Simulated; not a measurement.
The berkelium anion Bk- inside a hard spherical wall (all orbitals vanish at R), configuration held at [Rn] 5f10 7s2 and not refilled when levels cross. All-electron calculation, scalar-relativistic Kohn-Sham, LDA (Slater exchange, VWN5 correlation), spin-polarised, spherical densities, point nucleus; open shells are filled with parallel spins first (spin-orbit coupling, left out, can overturn this in heavy ions). Program: a radial shooting solver on a logarithmic mesh with Libxc functionals. Eigenvalues in eV for spin up, with the zero of energy where the potential of the charges vanishes at infinity; a dash marks a level that is unbound or too diffuse for the functional's potential to be trusted. A positive occupied level is held by the wall or, in an anion where self-interaction has pushed it up, behind a barrier. The pressure on the wall is -dE/dV.

R (bohr),E (hartree),kinetic (hartree),e(6s),e(6p),e(7s),"e(7p, empty)",e(5f),"e(6d, empty)",pressure (GPa)
10,-32061.8788,38714.412,-46.944,-16.449,1.245,3.740,4.088,4.483,0.261
8,-32061.8387,38714.541,-45.439,-15.019,2.368,5.627,5.573,5.938,1.26
6,-32061.6846,38715.085,-42.664,-12.420,5.422,10.774,8.334,9.036,10.0
3.5,-32059.5835,38723.375,-29.730,-0.382,31.326,49.565,22.173,26.363,584
2.5,-32050.8630,38756.340,-4.665,27.964,104.47,142.51,50.689,67.184,7560
2,-32031.8279,38822.592,34.121,77.111,225.90,285.43,89.753,134.88,38700
1.5,-31957.7549,39066.733,165.38,243.27,580.49,683.33,191.56,341.50,305000

Cost: 7 timed runs behind this took 0.37 to 0.6 s of wall time each (median 0.39 s), on one thread (processor not recorded).
